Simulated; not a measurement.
Spin states of [BH3N]+, started from a rough xTB geometry. Each multiplicity (1, 3) was relaxed separately, from its own r2SCANh/def2-TZVP geometry; that of the singlet:

```xyz
5

B      0.7697    -0.1014    -0.0188
N     -0.5289     0.0698     0.0129
H      1.9293    -0.2544    -0.0469
H     -0.9724     0.9785     0.1362
H     -1.1979    -0.6923    -0.0834
```

Charge 1. Energies are electronic, without zero-point terms. Only these multiplicities were tried. The multiplicity alone is fixed; the spatial state is the one that the search reached.

Task: Which multiplicity is lowest with frozen-core CCSD(T)/def2-TZVP (restricted for the singlet, unrestricted otherwise), and by how much?

Result: Singlet < triplet. The singlet lies lowest; the triplet follows 96.2 kcal/mol above it.

```
state    ΔE (kcal/mol)  <S²> of the reference  point group                 bonding  Hessian
-------  -------------  ---------------------  -----------  ----------------------  -------
singlet            0.0                   0.00          C2v      same bonds, linear  minimum
triplet           96.2                   2.01           Cs  same bonds, bent, 119°  minimum
```

- singlet: distances B1–N2 1.320 Å, B1–H3 1.174 Å; angles at B1 180°.
- triplet: distances B1–N2 1.550 Å, B1–H3 1.183 Å; angles at B1 119°.
